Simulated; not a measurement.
Results of a calculation; reference values are marked as such.
The dubnium ion Db11+, 94 electrons, occupied as [Rn] 5f8.

Level of theory: Dirac Kohn-Sham, PBEsol, spin-unpolarised, spherical densities, point nucleus; open shells fill j = l - 1/2 first (a radial shooting solver on a logarithmic mesh with Libxc functionals).

Energy parts (hartree):
part                        energy
total                  -39748.3454
kinetic                 53857.9802
electron-nucleus      -106758.7707
Hartree                 13753.0775
exchange-correlation     -600.6324

Orbitals (lengths in bohr, moments of r in powers of bohr):
\begin{tabular}{lrrrrrr}
orbital & occ. & eigenvalue (hartree) & <r^4> & <1/r> & <r^2> & small-component weight \\ \hline
1s1/2 & 2 & -5952.242 & 9.209e-08 & 161.9 & 0.0001743 & 1.76e-01 \\
2s1/2 & 2 & -1178.875 & 0.00001159 & 42.30 & 0.002511 & 4.28e-02 \\
2p1/2 & 2 & -1140.430 & 6.335e-06 & 42.02 & 0.001672 & 4.29e-02 \\
2p3/2 & 4 & -861.5514 & 0.00001577 & 26.61 & 0.002826 & 3.38e-02 \\
3s1/2 & 2 & -315.3055 & 0.0004142 & 15.01 & 0.01644 & 1.49e-02 \\
3p1/2 & 2 & -298.0966 & 0.0003430 & 14.85 & 0.01456 & 1.49e-02 \\
3p3/2 & 4 & -231.6390 & 0.0006629 & 10.74 & 0.02057 & 1.22e-02 \\
3d3/2 & 4 & -206.3843 & 0.0004050 & 10.65 & 0.01517 & 1.21e-02 \\
3d5/2 & 6 & -194.1971 & 0.0004824 & 9.959 & 0.01671 & 1.15e-02 \\
4s1/2 & 2 & -91.94738 & 0.007920 & 6.411 & 0.07440 & 5.69e-03 \\
4p1/2 & 2 & -83.96423 & 0.007818 & 6.277 & 0.07308 & 5.58e-03 \\
4p3/2 & 4 & -65.50262 & 0.01389 & 4.874 & 0.09798 & 4.54e-03 \\
4d3/2 & 4 & -53.48014 & 0.01352 & 4.706 & 0.09421 & 4.32e-03 \\
4d5/2 & 6 & -50.31927 & 0.01563 & 4.462 & 0.1015 & 4.10e-03 \\
4f5/2 & 6 & -34.49775 & 0.01361 & 4.238 & 0.08930 & 3.75e-03 \\
4f7/2 & 8 & -33.59335 & 0.01457 & 4.147 & 0.09258 & 3.66e-03 \\
5s1/2 & 2 & -27.68737 & 0.1198 & 2.946 & 0.2938 & 2.08e-03 \\
5p1/2 & 2 & -24.29671 & 0.1348 & 2.828 & 0.3095 & 1.97e-03 \\
5p3/2 & 4 & -19.20376 & 0.2362 & 2.294 & 0.4101 & 1.57e-03 \\
5d3/2 & 4 & -14.34138 & 0.3231 & 2.096 & 0.4711 & 1.36e-03 \\
5d5/2 & 6 & -13.57713 & 0.3736 & 2.000 & 0.5067 & 1.28e-03 \\
5f5/2 & 6 & -7.90211 & 0.7960 & 1.649 & 0.7077 & 9.09e-04 \\
5f7/2 & 2 & -7.74629 & 0.8523 & 1.616 & 0.7328 & 8.81e-04 \\
6s1/2 & 2 & -9.60337 & 1.836 & 1.362 & 1.160 & 6.55e-04 \\
6p1/2 & 2 & -8.37460 & 2.347 & 1.270 & 1.306 & 5.86e-04 \\
6p3/2 & 4 & -7.13672 & 3.956 & 1.068 & 1.702 & 4.66e-04 \\
\end{tabular}

The highest occupied level is 6p3/2 at -194.20 eV. Summed over all electrons, <r^2> = 28.50 bohr^2, which gives a Langevin (diamagnetic) susceptibility term of -22.6 x 10^-6 cm^3/mol. For comparison, the ionisation energy in NIST's Atomic Spectra Database is 221 eV (theoretical). In exact Kohn-Sham theory the highest level is minus the ionisation energy, but local and semilocal functionals leave it too shallow, through self-interaction and a potential that decays too fast; potentials with the right tail come closer. The density falls to 0.001 e/bohr^3 at r = 2.48 bohr.

Beside tabulated values, note that spin-unpolarised runs miss the spin-polarisation part of the exchange energy of open shells.

The run behind this needed 0.28 s of wall time on one thread (processor not recorded).
